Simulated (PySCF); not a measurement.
# tetramethoxymethane: 4 charge schemes on one density

Compound: tetramethoxymethane, C₅H₁₂O₄.
Structure used (PBE0-D3(BJ)/def2-SVP), in Å, numbered top down from 1:
```xyz
21
C5H12O4 angstrom
C      1.933    0.022    1.346
O      0.760    0.680    0.930
C     -0.008    0.009    0.003
O      0.803   -0.316   -1.062
C      0.212   -1.101   -2.069
O     -0.541   -1.161    0.501
C     -1.478   -1.016    1.541
O     -1.054    0.832   -0.355
C     -0.698    2.121   -0.794
H      1.717   -1.007    1.679
H      2.336    0.597    2.190
H      2.679   -0.018    0.537
H      0.009   -2.123   -1.714
H     -0.733   -0.655   -2.420
H      0.927   -1.137   -2.902
H     -2.417   -0.572    1.177
H     -1.079   -0.383    2.352
H     -1.674   -2.023    1.932
H     -1.614    2.584   -1.185
H      0.056    2.075   -1.597
H     -0.299    2.730    0.031
```

Density: PBE0/pcSseg-1 (PySCF); schemes: Mulliken, IAO, Hirshfeld and ESP-fitted. One conformer (not necessarily the lowest) at the PBE0-D3(BJ)/def2-SVP geometry, without solvent, vibrations or thermal averaging.

Task: Do the Mulliken, IAO, Hirshfeld and ESP-fitted schemes agree on where the charge is lowest?

Result: All schemes pick atoms of one kind: Mulliken O6 (-0.522); IAO O2, O4, O6 and O8 (-0.399); Hirshfeld O2, O4, O6 and O8 (-0.138); ESP-fitted O2 and O8 (-0.235).

Task: Which atoms carry the highest charge in the Mulliken, IAO, Hirshfeld and ESP-fitted schemes?

Result: All schemes agree: Mulliken C3 (+0.889); IAO C3 (+0.711); Hirshfeld C3 (+0.268); ESP-fitted C3 (+0.368).

Task: For which atoms does the sign change between the 4 schemes (beyond +0.03 e in one, beyond −0.03 e in another)?

Result: For none.

Task: What partial charge does each atom carry?

Result: In e:

```json
{"atom": "C1", "environment": "methoxy carbon", "Mulliken": "-0.037", "IAO": "-0.204", "Hirshfeld": "-0.046", "ESP-fitted": "-0.177"}
{"atom": "O2", "environment": "ether oxygen", "Mulliken": "-0.521", "IAO": "-0.399", "Hirshfeld": "-0.138", "ESP-fitted": "-0.235"}
{"atom": "C3", "environment": "sp3 carbon bearing three or more oxygens", "Mulliken": "+0.889", "IAO": "+0.711", "Hirshfeld": "+0.268", "ESP-fitted": "+0.368"}
{"atom": "O4", "environment": "ether oxygen", "Mulliken": "-0.521", "IAO": "-0.399", "Hirshfeld": "-0.138", "ESP-fitted": "-0.233"}
{"atom": "C5", "environment": "methoxy carbon", "Mulliken": "-0.036", "IAO": "-0.204", "Hirshfeld": "-0.046", "ESP-fitted": "-0.188"}
{"atom": "O6", "environment": "ether oxygen", "Mulliken": "-0.522", "IAO": "-0.399", "Hirshfeld": "-0.138", "ESP-fitted": "-0.233"}
{"atom": "C7", "environment": "methoxy carbon", "Mulliken": "-0.036", "IAO": "-0.204", "Hirshfeld": "-0.046", "ESP-fitted": "-0.178"}
{"atom": "O8", "environment": "ether oxygen", "Mulliken": "-0.521", "IAO": "-0.399", "Hirshfeld": "-0.138", "ESP-fitted": "-0.235"}
{"atom": "C9", "environment": "methoxy carbon", "Mulliken": "-0.036", "IAO": "-0.204", "Hirshfeld": "-0.046", "ESP-fitted": "-0.195"}
{"atom": "H10", "environment": "methyl hydrogen", "Mulliken": "+0.103", "IAO": "+0.133", "Hirshfeld": "+0.034", "ESP-fitted": "+0.106"}
{"atom": "H11", "environment": "methyl hydrogen", "Mulliken": "+0.117", "IAO": "+0.152", "Hirshfeld": "+0.049", "ESP-fitted": "+0.119"}
{"atom": "H12", "environment": "methyl hydrogen", "Mulliken": "+0.116", "IAO": "+0.141", "Hirshfeld": "+0.035", "ESP-fitted": "+0.095"}
{"atom": "H13", "environment": "methyl hydrogen", "Mulliken": "+0.116", "IAO": "+0.141", "Hirshfeld": "+0.035", "ESP-fitted": "+0.098"}
{"atom": "H14", "environment": "methyl hydrogen", "Mulliken": "+0.103", "IAO": "+0.133", "Hirshfeld": "+0.034", "ESP-fitted": "+0.109"}
{"atom": "H15", "environment": "methyl hydrogen", "Mulliken": "+0.117", "IAO": "+0.152", "Hirshfeld": "+0.049", "ESP-fitted": "+0.122"}
{"atom": "H16", "environment": "methyl hydrogen", "Mulliken": "+0.116", "IAO": "+0.141", "Hirshfeld": "+0.035", "ESP-fitted": "+0.096"}
{"atom": "H17", "environment": "methyl hydrogen", "Mulliken": "+0.103", "IAO": "+0.133", "Hirshfeld": "+0.034", "ESP-fitted": "+0.107"}
{"atom": "H18", "environment": "methyl hydrogen", "Mulliken": "+0.117", "IAO": "+0.152", "Hirshfeld": "+0.049", "ESP-fitted": "+0.118"}
{"atom": "H19", "environment": "methyl hydrogen", "Mulliken": "+0.117", "IAO": "+0.152", "Hirshfeld": "+0.049", "ESP-fitted": "+0.125"}
{"atom": "H20", "environment": "methyl hydrogen", "Mulliken": "+0.103", "IAO": "+0.133", "Hirshfeld": "+0.034", "ESP-fitted": "+0.110"}
{"atom": "H21", "environment": "methyl hydrogen", "Mulliken": "+0.116", "IAO": "+0.141", "Hirshfeld": "+0.035", "ESP-fitted": "+0.100"}
```

Mean size of the charges over all atoms: IAO 0.230 e, Mulliken 0.213 e, ESP-fitted 0.159 e, Hirshfeld 0.070 e. Each set sums to the total charge, 0, to within 0.001 e. The ESP scheme is a least-squares fit of atom-centred charges to the potential on four shells outside the van der Waals surface, with the total charge fixed.

Task: How many electrons does the IAO scheme count on O6?

Result: Z − q = 8 − (-0.399) = 8.399.

Task: Sum the charges by element.

Result: 
```csv
element,atoms,Mulliken,IAO,Hirshfeld,ESP-fitted
C,5,+0.743,-0.106,+0.082,-0.370
O,4,-2.086,-1.597,-0.551,-0.936
H,12,+1.342,+1.703,+0.469,+1.306
```

The PBE0/pcSseg-1 NMR shielding run behind this (21 atoms in its input) needed 32 s (wall time) on one thread (processor not recorded).
